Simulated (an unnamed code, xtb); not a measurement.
# Relative energy of two isomers of C4H6ClNSi

Structure a is `NC1=C[Si@@H](Cl)C=C1`, a singlet and structure b is `N[Si]1(Cl)C=CC=C1`, a singlet. Both are isolated molecules in the gas phase, relaxed with PBE0-D3(BJ)/def2-SVP; the shapes shown needn't be the lowest conformers.

a (Å):

```xyz
13

C    -0.7533   -0.8649   -0.2610
C    -0.2703   -1.5633    0.8081
C    -1.6721    0.6898    1.3515
C    -1.5273    0.3760    0.0545
Cl    0.7318    0.0847    3.4971
N    -0.6385   -1.1917   -1.5771
Si   -0.8095   -0.6716    2.3159
H    -0.8374   -0.4949   -2.2802
H    -0.0098   -1.9344   -1.8475
H     0.3115   -2.4790    0.6968
H    -1.7010   -1.3965    3.2655
H    -2.2124    1.5765    1.6875
H    -1.9383    0.9694   -0.7720
```

b (Å):

```yaml
atoms:
  - { symbol: C, position_ang: [0.1685, -0.8913, 1.4579] }
  - { symbol: C, position_ang: [-0.8970, -0.8573, 2.2808] }
  - { symbol: C, position_ang: [-2.1580, -0.2928, 1.7269] }
  - { symbol: C, position_ang: [-2.1345, 0.1330, 0.4488] }
  - { symbol: Cl, position_ang: [0.7024, 1.5467, -0.5568] }
  - { symbol: N, position_ang: [-0.3780, -1.1058, -1.6144] }
  - { symbol: Si, position_ang: [-0.4027, -0.1714, -0.1773] }
  - { symbol: H, position_ang: [-1.1144, -1.7815, -1.7815] }
  - { symbol: H, position_ang: [0.4903, -1.3652, -2.0673] }
  - { symbol: H, position_ang: [1.1417, -1.2749, 1.7702] }
  - { symbol: H, position_ang: [-0.8788, -1.2112, 3.3178] }
  - { symbol: H, position_ang: [-3.0470, -0.2399, 2.3657] }
  - { symbol: H, position_ang: [-3.0037, 0.5695, -0.0463] }
```

Runs give these differences E(b) − E(a): GFN2-xTB −1.3 kcal/mol; HF/STO-3G −13.6 kcal/mol (at GFN2-xTB geometries); r2SCAN-D4/def2-SVP −12.5 kcal/mol (at GFN2-xTB geometries).

Q: Estimate E(b) − E(a) at the level CCSD(T)/def2-SVP + ΔMP2/def2-TZVPP.

A: Calculated at CCSD(T)/def2-SVP + ΔMP2/def2-TZVPP: E(b) − E(a) = −19.9 kcal/mol, so structure b lies lower.

Level by level:

```json
{"level": "GFN2-xTB", "geometry": "GFN2-xTB", "E(b) − E(a) (kcal/mol)": "−1.3", "departure from the last row (kcal/mol)": "+18.6", "job, with rough time for the two": "optimisation"}
{"level": "HF/STO-3G", "geometry": "GFN2-xTB", "E(b) − E(a) (kcal/mol)": "−13.6", "departure from the last row (kcal/mol)": "+6.3", "job, with rough time for the two": "single point, 0.52 s"}
{"level": "r2SCAN-D4/def2-SVP", "geometry": "GFN2-xTB", "E(b) − E(a) (kcal/mol)": "−12.5", "departure from the last row (kcal/mol)": "+7.4", "job, with rough time for the two": "single point, 4 s"}
{"level": "PBE0-D3(BJ)/def2-SVP", "geometry": "PBE0-D3(BJ)/def2-SVP", "E(b) − E(a) (kcal/mol)": "−12.1", "departure from the last row (kcal/mol)": "+7.8", "job, with rough time for the two": "optimisation, 72 s"}
{"level": "HF/def2-SVP", "geometry": "PBE0-D3(BJ)/def2-SVP", "E(b) − E(a) (kcal/mol)": "−16.1", "departure from the last row (kcal/mol)": "+3.8", "job, with rough time for the two": "part of the CCSD(T) run"}
{"level": "MP2/def2-SVP", "geometry": "PBE0-D3(BJ)/def2-SVP", "E(b) − E(a) (kcal/mol)": "−15.4", "departure from the last row (kcal/mol)": "+4.5", "job, with rough time for the two": "part of the CCSD(T) run"}
{"level": "CCSD(T)/def2-SVP", "geometry": "PBE0-D3(BJ)/def2-SVP", "E(b) − E(a) (kcal/mol)": "−15.3", "departure from the last row (kcal/mol)": "+4.6", "job, with rough time for the two": "single point"}
{"level": "CCSD(T)/def2-SVP + ΔMP2/def2-TZVPP", "geometry": "PBE0-D3(BJ)/def2-SVP", "E(b) − E(a) (kcal/mol)": "−19.9", "departure from the last row (kcal/mol)": "", "job, with rough time for the two": "single point, 58 s"}
```

As drawn, b has 1 N–Si, 1 C–H in place of 1 C–N, 1 Si–H.

The levels shown agree on the order. The largest departure from CCSD(T)/def2-SVP + ΔMP2/def2-TZVPP is that of GFN2-xTB, 18.6 kcal/mol. The last row adds to CCSD(T) the change of the MP2 difference between the two basis sets, here −4.6 kcal/mol, a large step that makes the value less sure.

With thermal terms from frequencies at re-optimised GFN2-xTB minima (ideal gas, soft modes damped towards free rotors, one conformer each, 298.15 K, 1 atm): on the last row, ΔE + ΔZPE = −18.9, ΔH = −18.6, ΔG = −19.3 kcal/mol.

The correlated steps freeze 15 core orbitals. Mirror images aren't counted in ΔG. Programs: unnamed code, xtb 6.7.1; the last row on 2 threads of Intel(R) Xeon(R) 6975P-C (Granite Rapids) on a shared host.
